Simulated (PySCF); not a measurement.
The numbers are results of PBE-D3(BJ)/def2-TZVP // B3LYP-D3(BJ)/def2-TZVP run with PySCF 2.14.0, not measurements. All species are isolated molecules in the gas phase. One relaxed conformer stands for a flexible species; it need not be the lowest. Excitations are Tamm–Dancoff values on a coarser integration grid. The basis has no diffuse functions, so Rydberg states are missing or too high.

Reference species (SMILES): `OC[SiH2]O` (neutral, multiplicity 1).

| Item | Result |
|---|---|
| HOMO | -5.93 eV |
| LUMO | -0.89 eV |
| HOMO–LUMO gap | 5.03 eV |
| T1 excitation (TDA) | 4.90 eV |

Changed species: `OCO[SiH3]` (H–O–C–O torsion -66°, O–C–O–Si torsion -57°).

Problem. Predict the effect on the HOMO, LUMO, HOMO–LUMO gap and T1 excitation (TDA).

Solution. the HOMO drops by 0.91 eV, to -6.84 eV; the LUMO goes up by 0.41 eV, to -0.48 eV; the HOMO–LUMO gap increases by 1.32 eV, to 6.35 eV; the T1 excitation (TDA) goes up by 1.31 eV, to 6.21 eV.
